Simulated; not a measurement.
Kinetic energies: the exact non-interacting value of the Kohn-Sham orbitals and orbital-free approximations, in hartree. Species: As [Ar] 3d10 4s2 4p3; As [Ar] 3d10 4s2 4p3; He+ 1s1; Fr [Rn] 7s1; Ca [Ar] 4s2. All-electron calculation, non-relativistic Kohn-Sham, exchange-only PBE, spin-polarised, spherical densities, point nucleus. Program: a radial shooting solver on a logarithmic mesh with Libxc functionals. Every spin shell is full or empty, so the densities are truly spherical. Functionals are evaluated on that one density, not self-consistently.

functional           As       As      He+       Fr       Ca
exact           2233.97  2233.97  1.98771  22474.3  676.576
Thomas-Fermi     2097.9   2097.9   1.8151    21468   629.57
von Weizsacker   1066.9   1066.9   1.9877   7733.5   383.34
TF + vW          3164.8   3164.8   3.8028    29202   1012.9
TF + vW/9        2216.5   2216.5   2.0360    22327   672.16
TF + vW/5        2311.3   2311.3   2.2127    23015   706.24
LC94             2233.5   2233.5   2.0267    22483   677.13
APBEK            2235.4   2235.4   2.0239    22488   677.92
revAPBEK         2240.4   2240.4   2.0417    22517   680.04
Perdew 92        2216.7   2216.7   2.0364    22329   672.25
Thakkar          2222.7   2222.7   2.0310    22297   675.16
Pearson          2208.0   2208.0   1.9358    22295   667.04
LKT              2737.0   2737.0   3.2225    25941   865.44
PG1              2631.8   2631.8   3.0757    25175   828.22
DePristo-Kress   2231.3   2231.3   2.0367    22433   676.63
Ernzerhof        2224.5   2224.5   2.1111    22372   675.68

Cost: 5 timed runs behind this needed 0.04 to 0.23 s of wall time each (median 0.14 s), on one thread (processor not recorded).
